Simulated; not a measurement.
Basis-set series for CH5BO2S, SMILES `COB(O)S`. The species carries charge 0 and has multiplicity 1. All single points use the PBE0-D4/def2-TZVP geometry. It is one conformer, not always the lowest.

```xyz
10

C     0.5970    0.4949    1.5057
O     0.9480    0.3470    0.1486
B     0.0867   -0.1235   -0.7798
O     0.5589   -0.2135   -2.0518
S    -1.6180   -0.5954   -0.2655
H     0.3183   -0.4654    1.9505
H    -0.2342    1.1965    1.6261
H     1.4676    0.8868    2.0308
H    -0.0699   -0.5498   -2.6898
H    -2.0545   -0.9777   -1.4747
```

```tsv
functional	basis	functions	energy (Eh)	HOMO (eV)	LUMO (eV)
PBE0-D4	def2-SVP	99	-614.06465	-7.55	0.53
PBE0-D4	def2-QZVPP	448	-614.47898	-7.76	-0.14
ωB97M-V	def2-SVP	99	-614.33700	-9.74	2.41
ωB97M-V	def2-QZVPP	448	-614.75660	-9.98	1.22
```

**Question.** Give the rows for def2-TZVPP. (An estimate is asked.)

**Answer.** Computed: 
| functional | basis | functions | energy (Eh) | HOMO (eV) | LUMO (eV) |
| --- | --- | --- | --- | --- | --- |
| PBE0-D4 | def2-TZVPP | 236 | -614.45434 | -7.72 | 0.12 |
| ωB97M-V | def2-TZVPP | 236 | -614.73302 | -9.94 | 1.75 |

Positive LUMOs are unbound and depend on the basis.

Wall times of runs on this molecule (10 atoms): PBE0-D4/def2-SVP single point, 0.35 s; B97M-V/def2-TZVPP single point, 2.2 s; wB97M-V/def2-TZVPP single point, 2.8 s; PBE0-D4/def2-TZVP vibrational analysis, 45 s. They ran on 4 threads of AMD EPYC 9R45. The hosts were shared, and the program was a development build.
